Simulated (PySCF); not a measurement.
**Whose spectrum? (conjugated oligomer)**

All values: TDA B3LYP/6-31G*, gas phase, PySCF SCF with an in-house response code, fitting set def2-universal-JFIT up to Ne and JKFIT beyond, grid level 1 (kernel 0), vertical, one conformer each, geometries GFN2-xTB; core orbitals frozen in the response, virtual orbitals above 1.5 Eh left out. The lowest 8 singlets were sought, and the brightest is taken among them. The runs took 4 to 30 CPU minutes each on shared server CPUs.

Some members have dark charge-transfer states, which this functional places too low.

One system has its HOMO at -4.87 eV, its LUMO at -2.39 eV and these singlet states:

```
state    eV      f
   S1  1.92  0.000
   S2  1.93  0.003
   S3  2.06  0.000
   S4  2.12  0.017
   S5  2.31  0.002
   S6  2.32  0.000
   S7  2.46  0.001
   S8  2.53  0.000
```

**Question.** Which is it?
A. N#Cc1cc(-c2cc(-c3cc(-c4cc(C#N)c5cccccc4-5)c4cccccc3-4)c3cccccc2-3)c2cccccc1-2 (C42H24N2)
B. N#Cc1cc(-c2cc(C#N)c3cccccc2-3)c2cccccc1-2 (C22H12N2)
C. N#Cc1cc(-c2cc(-c3cc(C#N)c4cccccc3-4)c3cccccc2-3)c2cccccc1-2 (C32H18N2)

**Answer.** A.

**Question.** How do the candidates compare?

**Answer.** 
```tsv
system	HOMO / eV	LUMO / eV	S1 / eV	f(S1)	brightest state sought / eV
N#Cc1cc(-c2cc(-c3cc(-c4cc(C#N)c5cccccc4-5)c4cccccc3-4)c3cccccc2-3)c2cccccc1-2	-4.87	-2.39	1.92	0.000	2.12
N#Cc1cc(-c2cc(-c3cc(C#N)c4cccccc3-4)c3cccccc2-3)c2cccccc1-2	-5.05	-2.49	1.94	0.001	2.87
N#Cc1cc(-c2cc(C#N)c3cccccc2-3)c2cccccc1-2	-5.74	-2.62	2.40	0.002	3.42
```

Hardware for the timed runs behind this: 2 to 4 threads of Arm Neoverse V2 or Intel Xeon at 2.5 GHz. The hosts were shared with other jobs.
